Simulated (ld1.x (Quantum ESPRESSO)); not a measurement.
Configuration tests for astatine (At) (TM)

```
Element                 : At (Z = 85)
Generator               : ld1.x (Quantum ESPRESSO) 7.5
Type                    : norm-conserving Troullier–Martins (Kleinman–Bylander form)
Functional              : PBE
Relativity              : scalar-relativistic
Frozen core             : [Xe] 4f14
Valence charge          : 17
Reference configuration : 5d10 6s2 6p3.5 (charge +1.5)
Partial waves           : 6p (bound): rc 2.30 bohr; 5d (bound): rc 1.40 bohr; 6s (bound): rc 1.60 bohr
Local potential         : the s channel
Core correction         : a·sin(br)/r model core inside 1.40 bohr
```

Energies are relative to the spin-unpolarised reference configuration 5d10 6s2 6p3.5; without spin polarisation the order of configurations can differ from experiment.

Question: Give the all-electron excitation energy and the error of the potential for: 5d10 6s2 6p5; 5d10 6s2 6p4; 5d10 6s2 6p3; 5d9 6s2 6p5; 5d10 6s2 6p4.5; 5d10 6s2 6p5.3; 5d10 6s2 6p1.

Answer:

```csv
valence configuration,charge,ΔE all-electron (eV),error AE − PS (meV)
5d10 6s2 6p5,0,-18.760,+15
5d10 6s2 6p4,+1,-8.276,+4.8
5d10 6s2 6p3,+2,10.427,-4.5
5d9 6s2 6p5,+1,27.609,-317
5d10 6s2 6p4.5,+0.5,-14.493,+10.0
5d10 6s2 6p5.3,-0.3,-20.436,+18
5d10 6s2 6p1,+4,75.168,-24
```

Run time: the calculation behind this took 1.8 s of wall time on one thread (processor not recorded).
